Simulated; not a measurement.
Question: These are the eigenvalues of the occupied orbitals of an atom or ion with whole-number occupations (eV). Method: Dirac Kohn-Sham, LDA (Slater exchange, Perdew-Wang correlation), spin-unpolarised, spherical densities, finite nucleus; Fermi nuclear charge, rms radius of each element as measured or else 0.836 A^(1/3) + 0.57 fm; computed with a radial shooting solver on a logarithmic mesh with Libxc functionals.

1s1/2: -112558.8
2s1/2: -20948.28
2p1/2: -20218.66
2p3/2: -16597.45
3s1/2: -5276.758
3p1/2: -4939.735
3p3/2: -4108.034
3d3/2: -3562.364
3d5/2: -3392.446
4s1/2: -1342.708
4p1/2: -1190.537
4p3/2: -974.6863
4d3/2: -728.9803
4d5/2: -689.1385
4f5/2: -366.1916
4f7/2: -355.9197
5s1/2: -305.8270
5p1/2: -247.0357
5p3/2: -196.4713
5d3/2: -110.0362
5d5/2: -102.5882
6s1/2: -58.4875
6p1/2: -41.5915
6p3/2: -33.2689
5f5/2: -15.5940
5f7/2: -14.8678
6d3/2: -14.5867
6d5/2: -13.9403

Which element is it, and in what charge state? The configuration may be excited. Open shells, if any, are shared by 2j + 1.

Answer: Z = 91, protactinium, charge +2: Pa2+ in [Rn] 5f2 6d1. The list shows which subshells hold electrons but not how many an open one holds; the 1s level, -4136.5 hartree, gives Z - s = 91.0 by -(Z - s)^2/2, which with screening and relativity narrows Z to a few neighbours, and the depths of the outer levels then fix element, charge and occupations together.

The calculation behind this took 0.24 s of wall time on one thread (processor not recorded).
